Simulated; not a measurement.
Reactions of CH6FGeNSi (`N[C]1(F)[SiH2][GeH2]1`).

Calculated with an electronic-structure code (gas phase, PBE0-D4/def2-TZVP geometries, no zero-point term in ΔE). CCSD(T)/CBS adds triple-zeta CCSD(T) − MP2 to the extrapolated MP2 energy (def2 sets, frozen cores). This one scheme is used for every species, atoms too. Functionals use def2-TZVPP. Open shells (•) are unrestricted, without spin–orbit coupling. Spin–orbit coupling would lower the free atoms: a little for C, F, Si; clearly for Ge. Bonds to Ge are less sure, by a few kJ/mol each and by 10 to 20 or more in all where they break to atoms, as the def2 sets lack core-valence functions. Scalar relativity is left out up to krypton. One conformer a species, not always the lowest.

```json
{"reaction": "`N[C]1(F)[SiH2][GeH2]1` + H₂ → `N[CH]1[SiH2][GeH2]1` + H–F", "MP2/CBS(def2) (kJ/mol)": "-98", "ωB97X-V (kJ/mol)": "-74", "CCSD/CBS(def2) (kJ/mol)": "-96", "r2SCAN-D4 (kJ/mol)": "-68"}
{"reaction": "`N[C]1(F)[SiH2][GeH2]1` → C• + F• + Ge• + 6 H• + N• + Si•", "MP2/CBS(def2) (kJ/mol)": "3519", "ωB97X-V (kJ/mol)": "3506", "CCSD/CBS(def2) (kJ/mol)": "3415", "r2SCAN-D4 (kJ/mol)": "3486"}
{"reaction": "`N[C]1(F)[SiH2][GeH2]1` + H₂ → `F[CH]1[SiH2][GeH2]1` + NH₃", "MP2/CBS(def2) (kJ/mol)": "-50", "ωB97X-V (kJ/mol)": "-49", "CCSD/CBS(def2) (kJ/mol)": "-60", "r2SCAN-D4 (kJ/mol)": "-47"}
{"reaction": "`N[C]1(F)[SiH2][GeH2]1` → `N[Si@H]1[GeH2][C@@H]1F`", "MP2/CBS(def2) (kJ/mol)": "-88", "ωB97X-V (kJ/mol)": "-76", "CCSD/CBS(def2) (kJ/mol)": "-86", "r2SCAN-D4 (kJ/mol)": "-80"}
```

**Question.** Give the CCSD(T)/CBS values in the same order. (Best estimate.)

**Answer.** Computed: -92, 3481, -55, -84 kJ/mol.

Largest T1 diagnostic: 0.013, for `N[C]1(F)[SiH2][GeH2]1`.

Wall times of runs on species here (2 to 11 atoms): PBE0-D4/def2-TZVPP single point (7 runs), 0.05 to 4.7 s each; wB97X-V/def2-TZVPP single point (7 runs), 0.15 to 12 s each; PBE0-D4/def2-TZVP vibrational analysis (4 runs), 0.15 s to 3.7 min each; CCSD(T)/def2-TZVPP single point (7 runs), 0.1 s to 6.6 min each. They ran on 2 to 4 threads of various AMD EPYC and Arm Neoverse processors (where recorded). Some hosts were shared, so the times are rough. The program was a development build.
